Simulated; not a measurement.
All-electron atom: Md3+ in [Hg] 5f12 6p5 6d1 (not the ground configuration). Method: scalar-relativistic Kohn-Sham, SOGGA, spin-polarised, spherical densities, point nucleus; open shells are filled with parallel spins first (spin-orbit coupling, left out, can overturn this in heavy ions); computed with a radial shooting solver on a logarithmic mesh with Libxc functionals.

Normalised radial functions P(r) = r R(r), r in bohr:

r           5f up  5f down
0.002665   0.0000   0.0000
0.004205   0.0000   0.0000
0.006634   0.0001   0.0001
0.01047    0.0003   0.0003
0.01651    0.0015   0.0015
0.02627    0.0072   0.0072
0.04144    0.0301   0.0303
0.06538    0.1061   0.1067
0.1032     0.2888   0.2903
0.1628     0.5285   0.5311
0.2589     0.4644   0.4663
0.4084    -0.2263  -0.2285
0.6444    -0.9731  -0.9775
1.017     -0.9725  -0.9725
1.604     -0.5157  -0.5119
2.551     -0.1502  -0.1494
4.025     -0.0198  -0.0202
6.35      -0.0007  -0.0007

5f up: eigenvalue -39.275 eV, 1 radial node at r = 0.363 bohr, <r> = 1.02 bohr, 90 % of the charge inside 1.62 bohr. 5f down: eigenvalue -37.509 eV, 1 radial node at r = 0.363 bohr, <r> = 1.02 bohr, 90 % of the charge inside 1.61 bohr.

Time and hardware: the calculation behind this took 0.39 s of wall time on one thread of Arm Neoverse V2. The host was shared with other jobs.
